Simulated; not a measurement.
Two isomers of C3H8Si2: A = `[SiH3]C=C=C[SiH3]`, B = `C#C[SiH2]C[SiH3]`.

Calculated with an electronic-structure code (gas phase, PBE0-D4/def2-TZVP geometries, no zero-point term in ΔE). CCSD(T)/CBS is the MP2 limit (def2-TZVPP, def2-QZVPP) plus CCSD(T) − MP2 in def2-TZVPP, frozen cores. Functionals use def2-TZVPP. B3LYP here is the variant with VWN-RPA as its local correlation; programs differ in this. Each species was taken in one conformer, which may not be the lowest.

Problem. Which is lower in electronic energy at CCSD(T)/CBS, and by how much? (Estimate.)

Solution. Computed: B, by 10.0 kcal/mol.

Problem. Give E(B) − E(A) in kcal/mol with CCSD/def2-TZVPP, B2PLYP, PBE0-D4, r2SCAN-D4, ωB97M-V, CCSD(T)/def2-TZVPP, B3LYP. (An estimate is asked.)

Solution. The calculation gave: CCSD/def2-TZVPP -9.7, B2PLYP -7.4, PBE0-D4 -4.3, r2SCAN-D4 -4.3, ωB97M-V -7.6, CCSD(T)/def2-TZVPP -9.4, B3LYP -4.1. None reverses the order clearly.

Largest T1 diagnostic: 0.013.

In def2-TZVPP, CCSD(T) changes the Hartree–Fock value by −1.6 kcal/mol (the triples alone add +0.3 kcal/mol) and MP2 changes it by −3.9 kcal/mol. From PBE to PBE0 (25 % exact exchange), in def2-TZVPP and without D4, E(B) − E(A) moves by −1.6 kcal/mol.

Wall times of runs on species here (13 atoms): PBE0-D4/def2-TZVPP single point (2 runs), 3.7 s each; B97M-V/def2-TZVPP single point, 12 s; PBE0-D4/def2-TZVP relaxation (2 runs), 21 to 51 s each; PBE0-D4/def2-TZVP vibrational analysis, 3.8 min. They ran on 4 threads of Arm Neoverse V1 (where recorded). Some hosts were shared with other jobs. The program was a development build.
